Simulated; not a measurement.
Start from `C[CH](O)[GaH2]` and change one atom or group to get `C[CH](O)[InH][SH]`.

PBE0-D4/def2-TZVP geometries, multiplicity 1. Each molecule was computed in one conformer, which needn't be the lowest.

Elements past krypton have def2 core potentials. Scalar relativity is left out up to krypton.

```tsv
property	`C[CH](O)[GaH2]`
HOMO energy (ωB97M-V/def2-TZVPP) / eV	-9.00
size of the dipole moment (B3LYP/def2-TZVPP) / D	1.97
LUMO energy (ωB97M-V/def2-TZVPP) / eV	0.85
HOMO–LUMO gap (PBE0/def2-TZVPP) / eV	5.96
HOMO energy (B3LYP/def2-TZVPP) / eV	-6.59
HOMO energy (PBE/def2-TZVPP) / eV	-5.55
```

(1) What does the change do to each property? (Best estimate.)

Results:

(1) Computed: 
```csv
property,`C[CH](O)[InH][SH]`,shift
HOMO energy (ωB97M-V/def2-TZVPP) / eV,-8.86,0.14
size of the dipole moment (B3LYP/def2-TZVPP) / D,2.86,0.89
LUMO energy (ωB97M-V/def2-TZVPP) / eV,-0.02,-0.87
HOMO–LUMO gap (PBE0/def2-TZVPP) / eV,5.26,-0.70
HOMO energy (B3LYP/def2-TZVPP) / eV,-6.55,0.04
HOMO energy (PBE/def2-TZVPP) / eV,-5.56,-0.01
```

Dipoles are sizes alone; their direction can turn.

B3LYP here is the variant with VWN-RPA as its local correlation; programs differ in this.

Positive LUMOs are unbound, so they and the gaps depend on the basis.

Wall times of runs on species here (11 to 12 atoms): PBE0-D4/def2-TZVPP single point (2 runs), 2.2 to 4.1 s each on 2 threads, plus one NVIDIA H100 GPU for one of the runs; PBE0-D4/def2-TZVP vibrational analysis, 75 s on one NVIDIA H100 GPU, with 2 threads. The processor was AMD EPYC 7R13. The hosts and some GPUs were shared, so the times are rough. The program was a development build.
